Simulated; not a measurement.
`B[SiH2]Br` + `CC(O)[SeH]` → `B[Se]C(C)O` + `[SiH3]Br`  (cleavage of the B–Si bond)

Isolated molecules relaxed with PBE0-D4/def2-TZVP; ΔE leaves out vibrations. CCSD(T)/CBS adds triple-zeta CCSD(T) − MP2 to the extrapolated MP2 energy (def2 sets, frozen cores). For Br, Se outer-core shells are correlated without core-valence functions, which leaves a few kJ/mol of doubt a bond. Scalar relativity is left out up to krypton. One conformer a species, not always the lowest.

`B[SiH2]Br`:

```xyz
7

B     1.088    0.609    0.043
Si   -0.673   -0.328   -0.150
Br   -1.303   -1.433    1.683
H     1.735    0.593    1.046
H     1.507    1.216   -0.899
H    -0.612   -1.316   -1.261
H    -1.743    0.658   -0.461
```

`CC(O)[SeH]`:

Z-matrix (Å, degrees):
```
C
C 1 1.511
H 1 1.090 2 111.1
H 1 1.097 2 110.0 3 119.7
H 1 1.092 2 110.5 3 -120.9
O 2 1.406 1 112.3 3 -179.7
Se 2 1.956 1 112.6 3 57.8
H 2 1.098 1 110.2 3 -55.7
H 6 0.963 2 107.9 1 46.9
H 7 1.469 2 94.2 1 53.8
```

`B[Se]C(C)O`:

Cartesian coordinates in Å:
```
B -1.007 1.725 -1.444
Se -0.368 -0.049 -1.499
C 0.398 -0.223 0.343
C -0.040 -1.521 0.964
O 1.788 -0.202 0.308
H -0.892 2.369 -0.444
H -1.518 2.157 -2.430
H -0.014 0.641 0.875
H 0.312 -2.368 0.373
H -1.127 -1.569 1.037
H 0.388 -1.602 1.967
H 2.080 0.641 -0.051
```

`[SiH3]Br`:

Z-matrix (Å, degrees):
```
Si
Br 1 2.219
H 1 1.480 2 108.4
H 1 1.481 2 108.4 3 -120.0
H 1 1.481 2 108.4 3 120.0
```

```tsv
species	MP2/CBS(def2) energy (Eh)
`B[SiH2]Br`	-2889.53950
`CC(O)[SeH]`	-2555.51785
`B[Se]C(C)O`	-2580.91872
`[SiH3]Br`	-2864.19324
```

**Question.** Work out ΔE.

**Answer.** ΔE = (-2580.91872) + (-2864.19324) − (-2889.53950) − (-2555.51785) = -0.05461 Eh = -143.4 kJ/mol. CCSD(T)/CBS gives -134.3 kJ/mol.

Largest T1 diagnostic among the species: 0.013.

In def2-TZVPP, CCSD(T) changes the Hartree–Fock value by −15.2 kJ/mol (the triples alone add −5.0 kJ/mol) and MP2 changes it by −24.2 kJ/mol. From PBE to PBE0 (25 % exact exchange), in def2-TZVPP and without D4, ΔE moves by +4.1 kJ/mol.

Wall-clock times of runs on species here (5 to 12 atoms): PBE0-D4/def2-TZVPP single point (4 runs), 0.9 to 3.7 s each; PBE0-D4/def2-TZVP relaxation (4 runs), 5.5 s to 4 min each; PBE0-D4/def2-TZVP vibrational analysis (2 runs), 20 to 86 s each; CCSD(T)/def2-TZVPP single point (4 runs), 6.5 s to 5.7 min each. They ran on 2 to 4 threads of Arm Neoverse V1 or Arm Neoverse V2. The hosts were shared with other jobs. The program was a development build.
